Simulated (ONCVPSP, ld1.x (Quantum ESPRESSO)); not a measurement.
# Pseudopotentials across the periodic table

Generated with ld1.x 7.5 (TM, RRKJ, ultrasoft, PAW), atompaw 4.2 or ONCVPSP 4.0.1. The cutoff is in Ry: for ld1.x and atompaw files where the sum of valence levels is converged to 10 mRy in a Bessel basis, for ONCV files where the hardest occupied wave has 1 mHa per electron of residual kinetic energy. The error is the largest all-electron minus pseudo excitation energy over each file’s own four to seven test configurations (ionisations up to +4, promotions, holes and added fractions of an electron), all of which were solved. The labels leave out finer settings (local radius, basis sizes, second energies), which also bear on the numbers. Spin-polarised tests are not counted. The rows are a selection from randomly drawn settings: files with unsolved tests, undetermined cutoffs or missed reference levels are left out.

A true bound ghost makes a file unfit for plane-wave use even where its test errors are small: the radial tests pick states by their node count and pass the ghost by.

| element | potential | cutoff (Ry) | largest error (meV) | bound ghosts |
| --- | --- | --- | --- | --- |
| Sc | ONCV, PBE, scalar-relativistic, rc 2.80/3.00/2.15 (spd), local d, core correction yes, reference 3d1 4s2, qcut 1.8/2.6/6.2, projectors 3/1/0 | 33 | -105 | p |
| Ti | ONCV, LDA (Perdew-Wang 92), scalar-relativistic, rc 1.60/1.40/2.30/2.10 (spdf), local smoothed, core correction yes, reference 3s2 3p6 3d2.5 4s1.5, qcut 6.4/11.9/6.5/5.7, projectors 2/2/2/2 | 73 | +20 | none |
| As | ONCV, PBEsol, scalar-relativistic, rc 1.70/1.85/2.00 (spd), local smoothed, core correction no, reference 4s1.75 4p3.25, qcut 3.8/4.3/3.6, projectors 1/2/1 | 40 | -27 | none |
| Sn | PAW, BLYP, scalar-relativistic, rc 2.00/2.20/1.55 (spd), local smoothed, core correction yes, reference 4d10 5s2 5p1.5 | 60 | -90 | none |
| Sb | ONCV, LDA (Perdew-Wang 92), scalar-relativistic, rc 1.00/1.05/1.25 (spd), local smoothed, core correction yes, reference 4s2 4p6 4d10 5s2, qcut 9.2/13.5/11.8, projectors 2/1/3 | 128 | +748 | none |

Question: Fill in the row for K: ONCV, PBEsol, scalar-relativistic, rc 2.52/2.26/2.26 (spd), local d, core correction no, reference 3s2 3p6 4s1, qcut 5.5/6.9/3.9, projectors 2/2/0.

Answer: cutoff 25 Ry, largest error -42 meV, bound ghosts: s, p.

Question: Fill in the row for Ac: ONCV, PBE, scalar-relativistic, rc 3.05/2.30/3.45/2.75 (spdf), local smoothed, core correction no, reference 6s2 6p6 6d1 7s1, qcut 3.1/2.9/3.8/4.6, projectors 2/2/2/2.

Answer: cutoff 42 Ry, largest error -5.1 meV, bound ghosts: none.

Time and hardware: 7 timed runs behind this took 2.2 to 6 s of wall time each (median 3.9 s), on one thread (processor not recorded).
